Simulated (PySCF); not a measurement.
NMR data sheet: C$_{5}$H$_{6}$Cl$_{2}$

* Formula: C5H6Cl2
* SMILES: ClC(Cl)[C@H]1C=CC1
* Point group of the computed structure: C1
* Degrees of unsaturation: 2
* Carbon signals: 5
* Proton signals: 6

Atom-mapped SMILES (the numbers label the heavy atoms): `[Cl:1][CH:2]([Cl:3])[C@H:4]1[CH:5]=[CH:6][CH2:7]1`. Hydrogens are named by the atom that carries them. Ha(C7) is cis to C2 on the ring; Hb(C7) is trans to C2 on the ring.

Theory: geometry from GFN2-xTB, shielding tensors at PBE0/pcSseg-1 (GIAO), in PySCF 2.14.0 with density-fitted response routines (in vacuum, a single conformation, no relativistic terms).

Referencing at the same level of theory: $^{1}$H and $^{13}$C against TMS.

```tsv
carbon	δC, type	δH (multiplicity)	HMBC from (2–3 bonds)	span of the C tensor (ppm)
C2	90.7, CH	5.48 (d)	H(C5), H(C4), Hb(C7), Ha(C7)	61
C4	56.7, CH	3.31 (m)	H(C6), H(C5), H(C2), Hb(C7), Ha(C7)	33
C5	147.3, CH	6.39 (m)	H(C6), H(C2), H(C4), Hb(C7), Ha(C7)	214
C6	148.1, CH	6.53 (m)	H(C5), H(C4), Hb(C7), Ha(C7)	235
C7	37.9, CH2	Hb(C7) 2.87 (m); Ha(C7) 2.28 (m)	H(C6), H(C5), H(C2), H(C4)	27
```

Carbon types of the structure: 4 × CH, 1 × CH2, which accounts for all hydrogens. δC 148.1, 147.3: alkene CH; the olefinic region. δC 90.7: sp3 CH bonded to 2 Cl; 2 electronegative neighbours deshield it. δC 37.9: allylic sp3 CH2; a saturated carbon with 2 carbon neighbours and no heteroatom attached. δH 6.53, 6.39: hydrogen on an alkene CH; a vinylic proton, deshielded by the sp2 carbon and the C=C anisotropy. δH 5.48: hydrogen on an sp3 CH bonded to 2 Cl; its carbon carries Cl, hence the downfield position.

Carbons that carry Cl, above all several Cl atoms, come out too deshielded, partly because spin–orbit coupling is missing. Shifts are as computed. Against solution values, carbons near 30 ppm lie about +3 ppm off and those near 130 ppm about +5 ppm; carbons on Cl a further +6 ppm. Of 1211 compounds with measured shifts, 218 miss one by over three times the rms of a fit or turn the order of signals round; such compounds aren't used in these exercises. No couplings were computed; multiplicities are counted from neighbouring protons, with m where these are inequivalent, close in shift, in a saturated or five-membered ring or joined by F or P, and br s for small geminal =CH2 splittings.

The PBE0/pcSseg-1 NMR shielding run behind this (13 atoms in its input) took 29 s on one thread of Arm Neoverse N1, with a peak memory of 0.75 GiB. The host was shared with other jobs, which can slow a run.
